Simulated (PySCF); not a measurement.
A series of related compounds: Cu(CO)Cl, CClCuO; `[O+]#[C-]->[Cu][C](F)(F)F`, C2CuF3O; Cu(CO)(vinyl) (C=[CH][Cu]<-[C-]#[O+], C3H3CuO); Cu(CO)(SeMe) (C[Se][Cu]<-[C-]#[O+], C2H3CuOSe); SMILES C[O][Cu]<-[C-]#[O+], C2H3CuO2; `[O+]#[C-]->[Cu][c]1ccccc1`, C7H5CuO; Cu(CO)(N(SiH3)2) (SMILES [O+]#[C-]->[Cu][N]([SiH3])[SiH3]).

[PySCF 2.14: NMR shieldings at B3LYP/pcSseg-1 (pcSseg-2 on Cu)/GIAO; PBE0-D3(BJ)/def2-SVP structure; single conformer; non-relativistic Hamiltonian; no solvent model; fast rotation and ring inversion assumed for equivalent nuclei]

Q: How does the ⁶³Cu shielding change along the series?

A: 
| compound | change | σ (ppm) | HOMO–LUMO gap (eV) |
| --- | --- | --- | --- |
| Cu(CO)Cl | base | 788 | 4.69 |
| Cu(CO)(CF3) | anion: Cl to CF3 | 884 | 4.02 |
| Cu(CO)(vinyl) | anion: Cl to vinyl | 710 | 4.05 |
| Cu(CO)(SeMe) | anion: Cl to SeMe | 763 | 2.87 |
| Cu(CO)(OMe) | anion: Cl to OMe | 649 | 3.82 |
| Cu(CO)Ph | anion: Cl to Ph | 728 | 3.79 |
| Cu(CO)(N(SiH3)2) | anion: Cl to N(SiH3)2 | 688 | 3.78 |

Relativistic effects, spin–orbit coupling among them, are left out; they matter for Se and for the light atoms bonded to it.

Timing: 7 timed runs behind this (B3LYP/pcSseg-1 Cu:pcSseg-2 NMR shielding; inputs of 4 to 14 atoms) took 5.9 to 49 s of wall time each (median 30 s), on one thread of various Arm Neoverse and Intel Xeon processors (where recorded). Some hosts were shared with other jobs.
